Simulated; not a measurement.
The same redistribution along the group B, Al, Ga, In.

Calculated with an electronic-structure code (gas phase, PBE0-D4/def2-TZVP geometries, no zero-point term in ΔE). CCSD(T)/CBS is the MP2 limit (def2-TZVPP, def2-QZVPP) plus CCSD(T) − MP2 in def2-TZVPP, frozen cores. This one scheme is used for every species. def2 core potentials past Kr. For Ga, In outer-core shells are correlated without core-valence functions, which leaves a few kJ/mol of doubt a bond. Scalar relativity is left out up to krypton. One conformer a species, not always the lowest.

(1) Order these by ΔE at CCSD(T)/CBS, lowest first. (Estimate.)
A. `COB(O)S` + `C[SiH](O)F` → `COB(O)O` + `C[SiH](F)S`
B. `C[O][Al]([OH])[SH]` + `C[SiH](O)F` → `C[O][Al]([OH])[OH]` + `C[SiH](F)S`
C. `C[O][In]([OH])[SH]` + `C[SiH](O)F` → `C[O][In]([OH])[OH]` + `C[SiH](F)S`
D. `C[O][Ga]([OH])[SH]` + `C[SiH](O)F` → `C[O][Ga]([OH])[OH]` + `C[SiH](F)S`

Largest T1 diagnostic: 0.017, for `C[O][In]([OH])[OH]`.

Results:

(1) A (-3.6 kcal/mol), B (+5.0 kcal/mol), D (+19.8 kcal/mol), C (+27.2 kcal/mol).

Wall times of runs on species here: PBE0-D4/def2-TZVP vibrational analysis (5 runs), 72 s to 2.3 min each. They ran on 2 to 4 threads of Arm Neoverse V1 or Arm Neoverse V2 (where recorded). Some shared hosts; development build.
